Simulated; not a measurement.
Consider the ligand exchange at a Zn–C bond: `S[CH2][ZnH]` + `N=CO` → `O/C=[N]/[ZnH]` + CH₃SH.

Gas-phase electronic energies from the program, PBE0-D4/def2-TZVP geometries. CCSD(T)/CBS adds triple-zeta CCSD(T) − MP2 to the extrapolated MP2 energy (def2 sets, frozen cores). This one scheme is used for every species. DFT in def2-TZVPP. HSE06 is defined as in plane-wave codes. Scalar relativity is left out up to krypton. Each species was taken in one conformer, which may not be the lowest.

Q: Is it downhill or uphill in electronic energy at CCSD(T)/CBS, and by how much? (Estimate.)

A: the program gave: Downhill: ΔE = -0.48 eV.

Q: What do these levels give: LDA (SPW92), BLYP-D4, r2SCAN0-D4, r2SCAN0, HSE06, RPA@PBE/def2-TZVPP? (Estimate.)

A: The calculation gave: LDA (SPW92) -0.45, BLYP-D4 -0.52, r2SCAN0-D4 -0.49, r2SCAN0 -0.50, HSE06 -0.47, RPA@PBE/def2-TZVPP -0.49 eV.

Largest T1 diagnostic among the species: 0.017.

At CCSD(T), def2-SVP lies −0.05 eV from the extrapolated value and def2-TZVPP −0.02 eV. In def2-TZVPP, CCSD(T) changes the Hartree–Fock value by +0.09 eV (the triples alone add +0.01 eV) and MP2 by +0.05 eV. Leaving LDA and LC-ωPBE aside and taking each functional with its dispersion term where it has one, the values, not all of them listed here, spread over 0.09 eV, from B2PLYP to PBE-D4.

Wall-clock times of runs on species here (6 to 7 atoms): CCSD(T)/def2-SVP single point (2 runs), 0.2 to 0.55 s each; PBE0-D4/def2-TZVP vibrational analysis (4 runs), 7.5 s to 1.9 min each. They ran on 2 to 4 threads of various Arm Neoverse and Intel Xeon processors. The hosts were shared with other jobs. The program was a development build.
